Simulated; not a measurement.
# Nudged elastic band run: CH5AlCl2

Input:

```yaml
crystal:
  periodic: [false, false, false]
  atoms:
    - { symbol: Al, position_ang: [0.001947, -0.413531, 0.072227] }
    - { symbol: Cl, position_ang: [-0.001052, -0.906267, 2.118289] }
    - { symbol: C, position_ang: [1.651723, -0.059331, -0.888241] }
    - { symbol: H, position_ang: [2.079531, -0.997916, -1.255445] }
    - { symbol: H, position_ang: [1.487689, 0.584493, -1.755424] }
    - { symbol: H, position_ang: [2.400335, 0.407389, -0.243731] }
    - { symbol: Cl, position_ang: [-1.866032, -0.411143, -0.893785] }
    - { symbol: H, position_ang: [-0.234392, 2.642986, 0.634765] }
    - { symbol: H, position_ang: [-0.095048, 2.393519, 1.325544] }
basis:
  gaussian: { orbitals: def2-SVP }
hamiltonian:
  xc: hf
neb:
  order_check: false
  images: 7
  f_tol: 0.05
  max_iterations: 60
  initial_path: linear
  final_atoms:
    - { symbol: Al, position_ang: [-0.00243034, 0.79359056, -0.50634072] }
    - { symbol: Cl, position_ang: [0.27066285, 0.11776549, 2.32435184] }
    - { symbol: C, position_ang: [1.69630701, -0.02328879, -1.02724316] }
    - { symbol: H, position_ang: [1.70094202, -1.10464075, -0.86430217] }
    - { symbol: H, position_ang: [1.88522244, 0.1402671, -2.09416265] }
    - { symbol: H, position_ang: [2.54121165, 0.40801328, -0.48190003] }
    - { symbol: Cl, position_ang: [-1.8109375, -0.27395371, -0.87028333] }
    - { symbol: H, position_ang: [-0.19571746, 2.30750918, -0.12258554] }
    - { symbol: H, position_ang: [-0.66055967, 0.87493665, 2.75666476] }
```

Run as:

```bash
$ dft run input.yaml --threads 1 --pin off --max-ram 2048MiB --backend cpu --events-out ev --progress --plain --runs-dir out
```

Output, in part (warnings, iteration lines, the closing report on the highest movable image, with atoms numbered from 0):

```
NEB end point (image 0): max|allowed force component| = 1.445e-2 eV/Å (the criterion of neb.relax_end_points is 1.000e-2)
NEB end point (image 8): max|allowed force component| = 1.206e-2 eV/Å (the criterion of neb.relax_end_points is 1.000e-2)
NEB iter   1: max|band force component| = 3.435e0 eV/Å  barrier→ = 5.6687 eV  barrier← = 4.4387 eV  Δτ_max = 0.2000 Å  (304 SCF iters)
NEB iter   2: max|band force component| = 3.359e0 eV/Å  barrier→ = 3.9511 eV  barrier← = 2.7211 eV  Δτ_max = 0.2000 Å  (218 SCF iters)
NEB iter   3: max|band force component| = 7.845e0 eV/Å  barrier→ = 2.5668 eV  barrier← = 1.3368 eV  Δτ_max = 0.1013 Å  (213 SCF iters)
NEB iter   4: max|band force component| = 2.837e0 eV/Å  barrier→ = 2.1222 eV  barrier← = 0.8922 eV  Δτ_max = 0.2000 Å  (217 SCF iters)
NEB iter   5: max|band force component| = 2.382e0 eV/Å  barrier→ = 2.1391 eV  barrier← = 0.9092 eV  Δτ_max = 0.1981 Å  (215 SCF iters)
NEB iter   6: max|band force component| = 1.050e0 eV/Å  barrier→ = 1.9259 eV  barrier← = 0.6959 eV  Δτ_max = 0.1422 Å  (215 SCF iters)
NEB iter   7: max|band force component| = 5.126e-1 eV/Å  barrier→ = 1.8847 eV  barrier← = 0.6547 eV  Δτ_max = 0.0389 Å  (216 SCF iters)
NEB iter   8: max|band force component| = 6.281e-1 eV/Å  barrier→ = 1.8529 eV  barrier← = 0.6229 eV  CI = image 4  Δτ_max = 0.0899 Å  (219 SCF iters)
NEB iter   9: max|band force component| = 2.934e-1 eV/Å  barrier→ = 1.8993 eV  barrier← = 0.6693 eV  CI = image 4  Δτ_max = 0.0275 Å  (220 SCF iters)
NEB iter  10: max|band force component| = 1.227e-1 eV/Å  barrier→ = 1.8952 eV  barrier← = 0.6652 eV  CI = image 4  Δτ_max = 0.0179 Å  (201 SCF iters)
NEB iter  11: max|band force component| = 5.510e-2 eV/Å  barrier→ = 1.8931 eV  barrier← = 0.6631 eV  CI = image 4  Δτ_max = 0.0095 Å  (189 SCF iters)
NEB iter  12: max|band force component| = 2.432e-2 eV/Å  barrier→ = 1.8929 eV  barrier← = 0.6629 eV  CI = image 4  Δτ_max = 0.0000 Å  (417 SCF iters)
Total energy: -32690.75019993 eV, -1201.3629112609 hartree
Atom 0 at    -0.048575     0.441179    -0.131388 Å, force     0.003487    -0.022294    -0.024010 eV/Å
Atom 1 at     0.026451    -0.115261     2.250241 Å, force     0.004060    -0.006890     0.009140 eV/Å
Atom 2 at     1.665932     0.064660    -0.967689 Å, force    -0.005365     0.002550    -0.004743 eV/Å
Atom 3 at     1.821883    -1.013669    -1.062292 Å, force     0.001698    -0.002140    -0.000373 eV/Å
Atom 4 at     1.707274     0.488650    -1.975299 Å, force     0.002859     0.000561     0.001874 eV/Å
Atom 5 at     2.502699     0.475376    -0.397325 Å, force    -0.004954    -0.000197     0.005222 eV/Å
Atom 6 at    -1.902760    -0.199662    -0.914613 Å, force     0.002296     0.002536     0.003428 eV/Å
Atom 7 at    -0.213295     1.893545     0.680859 Å, force    -0.001384     0.021510     0.004516 eV/Å
Atom 8 at    -0.134907     1.205380     1.631705 Å, force    -0.002697     0.004365     0.004945 eV/Å
Dipole moment:     0.358647     0.218849     0.059979 e Å
```

It converged. Another band between the same ends (7 images) ends at a top of the same energy, where a vibrational analysis finds 1 clearly imaginary mode. The orbitals stay closed-shell, which can raise the energy where a bond breaks towards radicals; this wasn't checked here.

Final band (atoms are numbered from 1 in the order of the input):

```json
{"image": "0", "path coordinate (Å)": "0.00", "energy (kJ/mol)": "0.0", "Al1–Cl2 (Å)": "2.10", "H8–H9 (Å)": "0.75", "Al1–H8 (Å)": "3.12"}
{"image": "1", "path coordinate (Å)": "0.54", "energy (kJ/mol)": "1.1", "Al1–Cl2 (Å)": "2.11", "H8–H9 (Å)": "0.75", "Al1–H8 (Å)": "2.66"}
{"image": "2", "path coordinate (Å)": "1.09", "energy (kJ/mol)": "11.0", "Al1–Cl2 (Å)": "2.13", "H8–H9 (Å)": "0.75", "Al1–H8 (Å)": "2.25"}
{"image": "3", "path coordinate (Å)": "1.63", "energy (kJ/mol)": "68.2", "Al1–Cl2 (Å)": "2.22", "H8–H9 (Å)": "0.79", "Al1–H8 (Å)": "1.92"}
{"image": "4", "path coordinate (Å)": "2.18", "energy (kJ/mol)": "182.6", "Al1–Cl2 (Å)": "2.45", "H8–H9 (Å)": "1.18", "Al1–H8 (Å)": "1.67"}
{"image": "5", "path coordinate (Å)": "2.69", "energy (kJ/mol)": "144.3", "Al1–Cl2 (Å)": "2.72", "H8–H9 (Å)": "1.76", "Al1–H8 (Å)": "1.59"}
{"image": "6", "path coordinate (Å)": "3.20", "energy (kJ/mol)": "124.3", "Al1–Cl2 (Å)": "2.85", "H8–H9 (Å)": "2.35", "Al1–H8 (Å)": "1.58"}
{"image": "7", "path coordinate (Å)": "3.71", "energy (kJ/mol)": "119.0", "Al1–Cl2 (Å)": "2.93", "H8–H9 (Å)": "2.96", "Al1–H8 (Å)": "1.58"}
{"image": "8", "path coordinate (Å)": "4.23", "energy (kJ/mol)": "118.7", "Al1–Cl2 (Å)": "2.92", "H8–H9 (Å)": "3.25", "Al1–H8 (Å)": "1.57"}
```

Run time: 2.3 min on 1 thread of Intel(R) Xeon(R) Platinum 8488C (Sapphire Rapids) (shared host), peak memory 0.19 GiB.
